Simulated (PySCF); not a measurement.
**Spectroscopy problems**

Computed data (PySCF 2.14.0 with density-fitted response routines): shielding tensors at PBE0/pcSseg-1 (GIAO), GFN2-xTB structure. No relativistic terms, averaged over atoms made equivalent by symmetry, fast rotation or ring inversion, no solvent, one computed conformer.

References, each an isolated molecule treated in the same way: $^{1}$H, $^{13}$C against TMS. Where no couplings were computed, multiplicities follow the n + 1 count of equivalent neighbours, and m marks all less simple cases (inequivalent or close neighbours, rings, F or P nearby). Shifts are as computed. Against solution values, carbons near 30 ppm lie about +3 ppm off and those near 130 ppm about +5 ppm; carbons on Cl a further +6 ppm (rms about the fit 2.1 ppm; single classes can miss by 10 ppm). Of 1328 compounds with measured shifts, 309 miss one by over three times the rms of a fit or turn the order of signals round; such compounds aren't used in these exercises. Signals without a measured value on file couldn't be tested in this way; 1H shifts scatter by 0.2 ppm about their fit, and single ones miss by 0.5 ppm. Carbons bonded to Cl come out too deshielded.

Task: C4H9Cl. $^{1}$H NMR (400 MHz, computed): δ 3.27 (d, 2H), 1.65 (m, 1H), 1.02 (d, 6H). $^{13}$C{$^{1}$H} NMR (computed): δ 57.7 (CH2), 36.4 (CH), 22.2 (CH3). What is it?

Result: 1-chloro-2-methylpropane (CC(C)CCl). Rings plus π bonds: 0. 3 carbon signals for 4 carbons: some carbons are equivalent by symmetry or fast rotation. Carbon types of the structure: 1 × CH, 1 × CH2, 2 × CH3, which accounts for all hydrogens. δC 57.7: sp3 CH2 bonded to Cl; pulled downfield by the heteroatom. δC 36.4: sp3 CH; aliphatic region, no heteroatom directly attached. δH 3.27: hydrogen on an sp3 CH2 bonded to Cl; its carbon carries Cl, hence the downfield position. δH 1.02: hydrogen on a methyl carbon; far from electronegative atoms and π systems.

This is the structure that produced the data.

Task: C7H9N. $^{1}$H NMR (300 MHz, computed): δ 8.08 (m, 1H), 7.54 (d, 1H), 7.14 (d, 1H), 6.71 (m, 1H), 6.66 (s, 1H), 6.20 (m, 1H), 5.98 (m, 1H), 5.83 (m, 1H), 5.78 (m, 1H). $^{13}$C{$^{1}$H} NMR (computed): δ 152.8, 149.7, 145.2, 142.7, 141.4, 129.9, 126.8. Identify the compound.

Result: `C=CC(C=C)=CN=C`. Rings plus π bonds: 4 (no ring in the answer). 7 carbon signals for 7 carbons: no two carbons are equivalent. Carbon types of the structure: 1 × C, 3 × CH, 3 × CH2, which accounts for all hydrogens. δC 152.8: C=N carbon. δC 149.7: fully substituted alkene carbon; as expected for a trigonal carbon in a double bond. δC 145.2, 142.7, 141.4: alkene CH; as expected for a trigonal carbon in a double bond. δC 129.9, 126.8: terminal =CH2 carbon; an sp2 carbon of a C=C bond.

The shifts were computed for this structure.

Task: C2H10O3Si2. $^{1}$H NMR (400 MHz, computed): δ 4.84 (s, 4H), 4.01 (s, 6H). $^{13}$C{$^{1}$H} NMR (computed): δ 52.3 (CH3). Identify the compound.

Result: SMILES CO[SiH2]O[SiH2]OC. Rings plus π bonds: 0. 1 carbon signal for 2 carbons: some carbons are equivalent by symmetry or fast rotation. Carbon types of the structure: 2 × CH3, leaving 4 H on heteroatoms. δC 52.3: methyl carbon bonded to O; deshielded by the electronegative neighbour. δH 4.84: hydrogen on a silicon bonded to 2 O. δH 4.01: hydrogen on a methyl carbon bonded to O; its carbon carries O, hence the downfield position.

The shifts were computed for this structure.

Task: C2H10O3Si2. $^{1}$H NMR (400 MHz, computed): δ 5.36 (s, 2H), 4.93 (s, 2H), 4.89 (s, 3H), 3.86 (s, 3H). $^{13}$C{$^{1}$H} NMR (computed): δ 84.2 (CH2), 50.4 (CH3). Give a structure.

Result: SMILES O(CO[SiH2]OC)[SiH3]. Rings plus π bonds: 0. 2 carbon signals for 2 carbons: no two carbons are equivalent. Carbon types of the structure: 1 × CH2, 1 × CH3, leaving 5 H on heteroatoms. δC 84.2: sp3 carbon bearing two oxygens; 2 electronegative neighbours deshield it. δC 50.4: methyl carbon bonded to O; the inductive effect lowers its shielding. δH 5.36: hydrogen on an sp3 carbon bearing two oxygens; its carbon carries O, hence the downfield position. δH 3.86: hydrogen on a methyl carbon bonded to O; its carbon carries O, an electronegative neighbour.

The data come from this structure; uniqueness wasn't tested.

Timing: 4 timed runs behind this (PBE0/pcSseg-1 NMR shielding; inputs of 14 to 17 atoms) needed 14 to 63 s of wall time each, on one thread of various AMD EPYC, Arm Neoverse and Intel Xeon processors. The hosts were shared, so the times are rough.
